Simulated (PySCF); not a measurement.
**How methods differ on the ionisation energy of Np⁷¹⁺**

Np⁷¹⁺ [Ar] 3d4 [3d3/2^4, M_J = 0] → Np⁷²⁺ [Ar] 3d3 [3d3/2^3, M_J = 3/2], as a difference of total energies. Calculation: PySCF 2.14, in an even-tempered Gaussian basis (15 s from 26 bohr⁻², ratio 2.8; 13 p from 34 bohr⁻², ratio 2.8; 8 d from 34 bohr⁻², ratio 2.8; 3 f from 110 bohr⁻², ratio 3); the two-component X2C-1e Hamiltonian. Correlated levels: [Ne] frozen; the 72 highest virtual spinors dropped. "Screened" scales the spin-orbit matrix elements by Boettger's factors to mimic the two-electron term; Breit and QED terms are absent.

```tsv
method	ionisation energy (eV)
GHF (spin-free)	8780.2
GMP2 (spin-free)	8780.3
GHF (screened spin-orbit)	8894.9
GMP2 (screened spin-orbit)	8895.7
```

Breit and QED terms and the two-electron picture change are absent.

The spin-free rows relax to the high-spin LS determinant and lack the spin-orbit shift.

The labels give the starting determinants; with spin-orbit coupling the two ends relaxed to ⟨J²⟩ = 0.00, ⟨L²⟩ = 2.57, ⟨S²⟩ = 2.57 and ⟨J²⟩ = 3.75, ⟨L²⟩ = 7.53, ⟨S²⟩ = 2.15.

For comparison: 8890 ± 60 eV (theoretical estimate listed by NIST; NIST Atomic Spectra Database, ionization energies).
